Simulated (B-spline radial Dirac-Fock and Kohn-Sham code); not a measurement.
# Total and shell-resolved photoionisation of Bk⁴⁺

System: Bk⁴⁺ in the configuration [Rn] 5f7.

The run's input, task.json:

```json
{"items": [{
  "Z": 97,
  "q": 4,
  "cfg": [[1, 0, 2], [2, 0, 2], [2, 1, 6], [3, 0, 2], [3, 1, 6], [3, 2, 10], [4, 0, 2], [4, 1, 6], [4, 2, 10], [4, 3, 14], [5, 0, 2], [5, 1, 6], [5, 2, 10], [5, 3, 7], [6, 0, 2], [6, 1, 6]],
  "A": 247,
  "rrms": 5.8153,
  "do": ["binding", "quiet", "photo", "scan"],
  "hv": [21.22, 60, 200, 259.0, 400, 800, 1486.9, 2480.0, 3490.0, 3680.0, 6000, 11100.0, 23500.0, 30000, 41400.0, 189000.0]
}]}
```

Launch: `python xray_run.py task.json out`

The computed values come from a radial finite-basis atomic code: independent-particle photoionisation in a Dirac-Hartree-Slater potential with a Latter tail, all multipoles, thresholds from Dirac-Fock ΔSCF.

Computed thresholds (eV): K 131603.4, L1 25321.0, L2 24425.0, L3 19489.1, M1 6609.2, M2 6202.7, M3 5040.3, M4 4410.3, M5 4184.6, N1 1810.1, N2 1623.3, N3 1309.5, N4 1014.5, N5 957.9, N6 567.6, N7 552.7, O1 459.5, O2 382.2, O3 304.3, O4 188.0, O5 176.2, O6 53.80, O7 52.16, P1 107.1, P2 80.93, P3 66.31.

```tsv
photon energy (eV)	total (b)	K (%)	L (%)	M (%)	N (%)	O (%)	P (%)
60	1.471e+07	–	–	–	–	100.0	–
200	1.536e+06	–	–	–	–	86.9	13.1
259	576400	–	–	–	–	77.7	22.3
400	824800	–	–	–	–	91.5	8.5
800	3.817e+06	–	–	–	86.5	12.7	0.7
1486.9	1.650e+06	–	–	–	87.2	12.1	0.7
2480	579700	–	–	–	85.5	13.6	0.9
3490	269500	–	–	–	84.0	14.9	1.1
3680	238500	–	–	–	83.8	15.1	1.1
6000	271000	–	–	72.4	22.6	4.6	0.4
11100	64820	–	–	74.6	20.3	4.6	0.5
23500	21620	–	56.3	32.4	8.8	2.1	0.3
30000	18990	–	73.8	19.4	5.3	1.3	0.2
41400	8314	–	74.3	19.0	5.2	1.3	0.2
189000	618.5	76.1	17.9	4.4	1.2	0.3	0.1
```
